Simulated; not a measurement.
Kinetic energies: the exact non-interacting value of the Kohn-Sham orbitals and orbital-free approximations, as 100 (|E| - |E exact|)/|E exact|, negative where the magnitude is too small. Species: Be+ [He] 2s1; Mc [Rn] 5f14 6d10 7s2 7p3; Fm72+ [Ar] 3d10; Sn4+ [Kr] 4d10; Er27+ [Kr] 4d5. Method: non-relativistic Kohn-Sham, exchange-only PBE, spin-polarised, spherical densities, point nucleus; computed with a radial shooting solver on a logarithmic mesh with Libxc functionals. Every spin shell is full or empty, so the densities are truly spherical. Functionals are evaluated on that one density, not self-consistently.

| functional | Be+ | Mc | Fm72+ | Sn4+ | Er27+ |
|---|---|---|---|---|---|
| exact (hartree) | 14.2456 | 43581.9 | 26407.4 | 6018.99 | 12151.8 |
| Thomas-Fermi | -10.09 | -4.10 | -4.68 | -5.29 | -5.05 |
| von Weizsacker | -4.15 | -68.68 | -60.45 | -58.41 | -61.13 |
| TF + vW | +85.77 | +27.22 | +34.87 | +36.30 | +33.82 |
| TF + vW/9 | +0.56 | -0.62 | -0.29 | -0.67 | -0.73 |
| TF + vW/5 | +9.08 | +2.16 | +3.23 | +3.03 | +2.72 |
| LC94 | +0.37 | +0.04 | +0.40 | +0.07 | -0.01 |
| Perdew 92 | +0.59 | -0.62 | -0.28 | -0.66 | -0.72 |
| Pearson | -3.99 | -0.74 | -0.61 | -0.92 | -0.95 |
| DePristo-Kress | -0.19 | -0.21 | +0.23 | -0.09 | -0.19 |
| Ernzerhof | +3.34 | -0.45 | +0.07 | -0.39 | -0.46 |

Timing: 5 timed runs behind this took 0.08 to 0.41 s of wall time each (median 0.19 s), on one thread (processor not recorded).
